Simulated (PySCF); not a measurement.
C4H10O, charge +1, doublet, at a GFN2-xTB geometry (a state made from the parent by changing its charge; the spin is typed, not shown lowest); PySCF with CCSD/STO-3G.

A correct input:

Here is a job for PySCF.
```python
from pyscf import gto, scf, cc

mol = gto.Mole()
mol.atom = '''
    C     2.40383578    0.23128589    0.02104572
    C     0.99932557    0.78655491    0.14002323
    O     0.05153369   -0.16931873   -0.17274142
    C    -1.17772207   -0.20041657    0.45796359
    C    -2.26720493   -0.68019929   -0.47903368
    H     2.57443051   -0.49999618    0.81328356
    H     2.54801622   -0.28661578   -0.92641979
    H     3.13315995    1.03104275    0.10402418
    H     0.80119043    1.27136125    1.10969490
    H     0.91407307    1.59500987   -0.61973010
    H    -1.41737427    0.75316825    0.95575942
    H    -1.10938635   -0.95328986    1.27442215
    H    -3.18553412   -0.85896250    0.07153458
    H    -1.97530461   -1.59508166   -0.99331520
    H    -2.44494642    0.07456413   -1.24731551
'''
mol.basis = 'sto-3g'
mol.charge = 1
mol.spin = 1
mol.verbose = 4
mol.build()

mf = scf.UHF(mol)
mf.kernel()

mycc = cc.CCSD(mf)
mycc.kernel()
print('E(CCSD) = %.10f' % mycc.e_tot)
mf.analyze()
```

It converges to -229.38023 Eh.

Edit:
```diff
 mol.spin = 1
+mol.max_memory = 4
 mol.build()
```

Problem. What does the program do after this edit?

Solution. max_memory was typed in GB, but PySCF reads MB. The program accepts it and gives the same energy as the correct input, -229.38023 Eh, so here the slip does no harm.

Edit:
```diff
-    O     0.05153369   -0.16931873   -0.17274142
+0     0.05153369   -0.16931873   -0.17274142
```

Problem. What happens when this is run?

Solution. The element symbol of atom 3 was typed as 0. The program stops before any SCF cycle: `pyscf.lib.exceptions.BasisNotFoundError: Basis set not found for X in sto-3g`.

Edit:
```diff
+O     0.05153369   -0.16931873   -0.17274142
```

Problem. What happens when this is run?

Solution. The line of atom 3 was pasted twice. The program stops before any SCF cycle: `RuntimeError: Ill geometry`.

Edit:
```diff
 mf = scf.UHF(mol)
+mf.max_cycle = 2
 mf.kernel()
```

Problem. Predict the outcome of the edited job.

Solution. The correlated step ran on an unconverged SCF. The run doesn't converge: `SCF not converged.`.
